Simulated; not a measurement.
# Nudged elastic band run: H$_{10}$AuC$_{20}$

input.yaml

```yaml
crystal:
  lattice:
    - [5.048742, 0.0, 0.0]
    - [0.0, 5.048742, 0.0]
    - [0.0, 0.0, 15.835561]
  atoms:
    - { symbol: H, position: [0.4277868, 0.0, 0.063149] }
    - { symbol: H, position: [0.0722132, 0.0, 0.063149] }
    - { symbol: H, position: [0.9277868, 0.0, 0.063149] }
    - { symbol: H, position: [0.5722132, 0.0, 0.063149] }
    - { symbol: H, position: [0.4277868, 0.5, 0.063149] }
    - { symbol: H, position: [0.0722132, 0.5, 0.063149] }
    - { symbol: H, position: [0.9277868, 0.5, 0.063149] }
    - { symbol: H, position: [0.5722132, 0.5, 0.063149] }
    - { symbol: C, position: [0.25, 0.0, 0.1032297] }
    - { symbol: C, position: [0.75, 0.0, 0.1032297] }
    - { symbol: C, position: [0.25, 0.5, 0.1032297] }
    - { symbol: C, position: [0.75, 0.5, 0.1032297] }
    - { symbol: C, position: [0.25, 0.25, 0.1595902] }
    - { symbol: C, position: [0.75, 0.25, 0.1595902] }
    - { symbol: C, position: [0.25, 0.75, 0.1595902] }
    - { symbol: C, position: [0.75, 0.75, 0.1595902] }
    - { symbol: C, position: [-0.00059671, 0.2520292, 0.21140367] }
    - { symbol: C, position: [0.50066791, 0.25192925, 0.21144601] }
    - { symbol: C, position: [-9.43e-05, 0.74970358, 0.22019444] }
    - { symbol: C, position: [0.50013154, 0.74963546, 0.22021624] }
    - { symbol: C, position: [0.00041237, 0.01389457, 0.27370251] }
    - { symbol: C, position: [0.49952322, 0.01377794, 0.27381142] }
    - { symbol: C, position: [-0.00014089, 0.48444833, 0.27279722] }
    - { symbol: C, position: [0.50020163, 0.48435987, 0.27280303] }
    - { symbol: C, position: [0.24988139, 0.09453704, 0.31942287], spin: 0.32 }
    - { symbol: C, position: [0.75009484, 0.09152714, 0.32380974] }
    - { symbol: C, position: [0.24999535, 0.4116914, 0.324203] }
    - { symbol: C, position: [0.75004038, 0.41387993, 0.32353622] }
    - { symbol: H, position: [0.25004689, 0.49424031, 0.38833185] }
    - { symbol: H, position: [0.75003946, 0.50044981, 0.38709552] }
    - { symbol: Au, position: [0.75236776, 0.95877631, 0.44514192] }
magnetization:
  spin_polarized: true
basis:
  ecutwfc: 420.0
kpoints:
  mp_grid: { grid: [2, 2, 1] }
hamiltonian:
  xc: pbe
  dispersion: d3bj
  pseudopotentials: { kind: paw, paw: { folder: soft_1 } }
scf:
  occupations: { method: fermi_dirac, width: 0.05 }
  lower_state_search: "off"
neb:
  images: 3
  f_tol: 0.03
  initial_path: linear
  max_iterations: 69
  optimiser: fire
  constraints: [{ sites: [0, 1, 2, 3, 4, 5, 6, 7, 8, 9, 10, 11, 12, 13, 14, 15] }]
  final_atoms:
    - { symbol: H, position: [0.42778688, 0.0, 0.06314901] }
    - { symbol: H, position: [0.07221316, 0.0, 0.06314901] }
    - { symbol: H, position: [0.92778692, 0.0, 0.06314901] }
    - { symbol: H, position: [0.5722132, 0.0, 0.06314901] }
    - { symbol: H, position: [0.42778688, 0.50000004, 0.06314901] }
    - { symbol: H, position: [0.07221316, 0.50000004, 0.06314901] }
    - { symbol: H, position: [0.92778692, 0.50000004, 0.06314901] }
    - { symbol: H, position: [0.5722132, 0.50000004, 0.06314901] }
    - { symbol: C, position: [0.25000002, 0.0, 0.10322969] }
    - { symbol: C, position: [0.75000006, 0.0, 0.10322969] }
    - { symbol: C, position: [0.25000002, 0.50000004, 0.10322969] }
    - { symbol: C, position: [0.75000006, 0.50000004, 0.10322969] }
    - { symbol: C, position: [0.25000002, 0.25000002, 0.15959018] }
    - { symbol: C, position: [0.75000006, 0.25000002, 0.15959018] }
    - { symbol: C, position: [0.25000002, 0.75000006, 0.15959018] }
    - { symbol: C, position: [0.75000006, 0.75000006, 0.15959018] }
    - { symbol: C, position: [0.00066795, 0.2519293, 0.211446] }
    - { symbol: C, position: [0.49940328, 0.25202922, 0.21140367] }
    - { symbol: C, position: [0.00013154, 0.74963556, 0.22021621] }
    - { symbol: C, position: [0.49990575, 0.74970366, 0.2201944] }
    - { symbol: C, position: [-0.00047682, 0.01377799, 0.27381145] }
    - { symbol: C, position: [0.50041243, 0.01389459, 0.27370257] }
    - { symbol: C, position: [0.0002017, 0.48436, 0.27280299] }
    - { symbol: C, position: [0.49985906, 0.48444845, 0.27279717] }
    - { symbol: C, position: [0.25009479, 0.09152695, 0.32380984] }
    - { symbol: C, position: [0.74988141, 0.09453748, 0.31942292] }
    - { symbol: C, position: [0.25004038, 0.41387995, 0.32353619] }
    - { symbol: C, position: [0.74999536, 0.41169195, 0.32420289] }
    - { symbol: H, position: [0.2500395, 0.50045095, 0.38709527] }
    - { symbol: H, position: [0.75004682, 0.49424216, 0.38833151] }
    - { symbol: Au, position: [1.25236634, 0.95877632, 0.445142] }
  order_check: true
```

Launched with:

```bash
$ dft run input.yaml --threads 2 --pin off --max-ram 5120MiB --backend cpu --events-out ev --progress --plain --runs-dir out
```

Output, in part (warnings, iteration lines):

```
NEB end point (image 0): max|allowed force component| = 1.671e-2 eV/Å (the criterion of neb.relax_end_points is 1.000e-2)
NEB end point (image 4): max|allowed force component| = 1.672e-2 eV/Å (the criterion of neb.relax_end_points is 1.000e-2)
NEB iter   1: max|band force component| = 1.082e0 eV/Å  barrier→ = 0.5044 eV  barrier← = 0.5044 eV  Δτ_max = 0.0172 Å  (74 SCF iters)
NEB iter   2: max|band force component| = 1.083e0 eV/Å  barrier→ = 0.4311 eV  barrier← = 0.4311 eV  Δτ_max = 0.0337 Å  (28 SCF iters)
NEB iter   3: max|band force component| = 1.015e0 eV/Å  barrier→ = 0.3568 eV  barrier← = 0.3567 eV  Δτ_max = 0.0506 Å  (27 SCF iters)
NEB iter   4: max|band force component| = 7.618e-1 eV/Å  barrier→ = 0.3076 eV  barrier← = 0.3076 eV  Δτ_max = 0.0029 Å  (26 SCF iters)
NEB iter   5: max|band force component| = 7.378e-1 eV/Å  barrier→ = 0.3006 eV  barrier← = 0.3006 eV  Δτ_max = 0.0057 Å  (22 SCF iters)
NEB iter   6: max|band force component| = 6.905e-1 eV/Å  barrier→ = 0.2896 eV  barrier← = 0.2896 eV  Δτ_max = 0.0084 Å  (22 SCF iters)
NEB iter   7: max|band force component| = 6.204e-1 eV/Å  barrier→ = 0.2791 eV  barrier← = 0.2791 eV  Δτ_max = 0.0113 Å  (23 SCF iters)
NEB iter   8: max|band force component| = 5.272e-1 eV/Å  barrier→ = 0.2718 eV  barrier← = 0.2718 eV  Δτ_max = 0.0020 Å  (23 SCF iters)
[... lines left out ...]
NEB iter  23: max|band force component| = 3.902e-2 eV/Å  barrier→ = 0.2504 eV  barrier← = 0.2503 eV  CI = image 2  Δτ_max = 0.0010 Å  (17 SCF iters)
NEB iter  24: max|band force component| = 4.030e-2 eV/Å  barrier→ = 0.2502 eV  barrier← = 0.2502 eV  CI = image 2  Δτ_max = 0.0012 Å  (17 SCF iters)
NEB iter  25: max|band force component| = 3.750e-2 eV/Å  barrier→ = 0.2501 eV  barrier← = 0.2501 eV  CI = image 2  Δτ_max = 0.0013 Å  (17 SCF iters)
```

The run converged. By the program's own check the climbing image is of a kind that is not told: the force calls were inconclusive, a negative curvature could not be distinguished from the path's own, the only one lies far off the path, or fixed occupations may fill a level only in part (lowest curvatures found: 0.20 and 2.72 eV/Å²). Limits of this set-up: coarse k mesh, thin slab, slab without dipole correction.

Final band (atoms are numbered from 1 in the order of the input):

| image | path coordinate (Å) | energy (eV) | C26–Au31 (Å) | C25–Au31 (Å) |
| --- | --- | --- | --- | --- |
| 0 | 0.00 | 0.000 | 2.03 | 3.28 |
| 1 | 0.64 | 0.151 | 2.06 | 2.76 |
| 2 | 1.29 | 0.250 | 2.22 | 2.21 |
| 3 | 1.93 | 0.142 | 2.78 | 2.06 |
| 4 | 2.58 | 0.000 | 3.28 | 2.03 |

Run time: 19 min on 2 threads of Arm Neoverse V2, with other jobs on the host, peak memory 1.7 GiB.
